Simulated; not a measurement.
Q: Spin polarisation of the 4f7 shell in the europium ion Eu+. Start: [Xe] 4f(up 3.5, down 3.5) 6s(up 0.5, down 0.5); electrons of 4f are moved from spin down to spin up, other shells keep equal spins. Method: scalar-relativistic Kohn-Sham, LDA (Slater exchange, Perdew-Wang correlation), spin-polarised, spherical densities, finite nucleus; Fermi nuclear charge, rms radius of each element as measured or else 0.836 A^(1/3) + 0.57 fm; computed with a radial shooting solver on a logarithmic mesh with Libxc functionals. Estimate the energy gained and the exchange splitting at a moment of 7 Bohr magnetons.

A: At moment 7 the spin-polarisation energy is -8.023 eV and the 4f exchange splitting 4.535 eV, that is 0.648 eV per Bohr magneton; E = -I m^2/4 would give I = 0.655 eV.

Timing: of two timed runs behind this, the shorter needed 0.27 s of wall time and the longer 0.28 s, on one thread (processor not recorded).
